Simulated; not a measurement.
Cost and result for the atomization energy of C₅H₆F₂ (`FC1=CCC(F)C1`) (13 atoms, 13 bonds).

```xyz
13

F     1.6802    1.8650   -0.8081
C     0.7519    0.9850   -0.4404
C    -0.5470    1.2190   -0.3403
C    -1.2548   -0.0380    0.0645
C    -0.1210   -0.9888    0.4710
F    -0.0029   -0.9783    1.8553
C     1.1595   -0.4140   -0.1319
H    -1.0308    2.1638   -0.5459
H    -1.8421   -0.4567   -0.7608
H    -1.9369    0.0927    0.9086
H    -0.3047   -2.0260    0.1842
H     1.9842   -0.4756    0.5822
H     1.4645   -0.9481   -1.0384
```

Charge 0, multiplicity 1. The structure was optimised at the PBE0-D4/def2-TZVP level. Program: an electronic-structure code. All runs use 4 threads of an Arm Neoverse V2 on a shared host. Times are those of one run each, without the atoms' runs, and a repeat can differ threefold. Electronic energies, without spin–orbit coupling; frozen cores. CCSD(T)/CBS adds CCSD(T) − MP2 in def2-TZVPP to the MP2 limit, and its time is that of the two runs behind it. T1 = 0.011. B3LYP takes the VWN-RPA correlation (the form of Gaussian; ORCA's B3LYP/G). HSE06 is the plane-wave form, built on full-range PBE exchange.

CCSD(T)/CBS is a level of theory with its own doubt, some kJ/mol a heavy atom from the limit and from the frozen cores, so smaller differences don't rank the functionals.

| level | functions | wall time | atomization (kJ/mol) | difference from CCSD(T)/CBS | per bond |
| --- | --- | --- | --- | --- | --- |
| BLYP-D4/def2-TZVPP | 301 | 2.8 s | 5612.5 | 7.3 | 0.6 |
| PBE0-D4/def2-TZVPP | 301 | 3.8 s | 5689.1 | 83.9 | 6.5 |
| HSE06-D4/def2-TZVPP | 301 | 4 s | 5693.8 | 88.6 | 6.8 |
| BHLYP-D4/def2-TZVPP | 301 | 4 s | 5416.0 | -189.2 | -14.6 |
| CAM-B3LYP-D4/def2-TZVPP | 301 | 4.2 s | 5645.7 | 40.5 | 3.1 |
| B3LYP-D4/def2-TZVPP (with forces) | 301 | 6 s | 5605.8 | 0.6 | 0.0 |
| B2PLYP/def2-TZVPP | 301 | 8 s | 5559.6 | -45.6 | -3.5 |
| PBE-QIDH/def2-TZVPP | 301 | 8 s | 5626.3 | 21.1 | 1.6 |
| ωB97M-V/def2-TZVPP (with forces) | 301 | 14 s | 5636.4 | 31.2 | 2.4 |
| CCSD(T)/def2-SVP | 128 | 17 s | 5387.9 | -217.3 | -16.7 |
| MP2/def2-QZVPP | 579 | 39 s | 5694.4 | 89.2 | 6.9 |
| CCSD(T)/def2-TZVPP | 301 | 19 min | 5472.2 | -133.0 | -10.2 |
| CCSD(T)/CBS(def2) | – | 20 min | 5605.2 | 0.0 | 0.0 |

At CCSD(T), def2-SVP lies −217.3 kJ/mol from the extrapolated value and def2-TZVPP −133.0 kJ/mol: correlation converges slowly with the basis, and small sets miss more of it in the bonded molecule than in its fragments. From r2SCAN to r2SCAN0 (25 % exact exchange), in def2-TZVPP and without D4, the atomization energy moves by −97.1 kJ/mol: exact exchange takes away binding that semilocal exchange gives to molecules. Leaving LDA and LC-ωPBE aside and taking each functional with its dispersion term where it has one, the values, not all of them listed here, spread over 398.1 kJ/mol, from BHLYP-D4 to PBE-D4. LDA lies +771.8 kJ/mol from PBE without D4, its usual overbinding.
